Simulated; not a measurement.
The multiplicity was assumed; other spin states weren't computed. The geometry has C3v symmetry (within 0.05 Å) and had no frequency check at the DFT level, so a distortion to lower symmetry isn't ruled out.

Cartesian coordinates (Å):
```xyz
12

B     -0.8332    -0.4802     0.4191
B      0.8588    -0.4795     0.3643
B      0.0112     0.9860     0.3583
B     -2.4042    -0.4852    -0.0812
B     -1.7568     1.0116    -0.0061
B     -0.7917     2.3141    -0.1983
B      0.7754     2.3146    -0.2492
B      1.7519     1.0129    -0.1200
B      2.3942    -0.4834    -0.2364
B      1.6120    -1.8412    -0.1803
B      0.0010    -2.0273     0.0058
B     -1.6188    -1.8424    -0.0762
```
Charge 0, spin multiplicity 1.

Level of theory: frozen-core CCSD(T)/def2-SVPD // PBE0-D3(BJ)/def2-SVP.

HF energy: -295.63625 Ha
MP2 correlation energy: -1.05161 Ha

Problem. Estimate the CCSD correlation energy, the (T) correction, the total energy and the T1 diagnostic.

Solution. 
```yaml
CCSD correlation energy: -1.04358 Ha
"(T) correction": -0.08747 Ha
CCSD(T) total energy: -296.76730 Ha
T1 diagnostic: 0.018
```
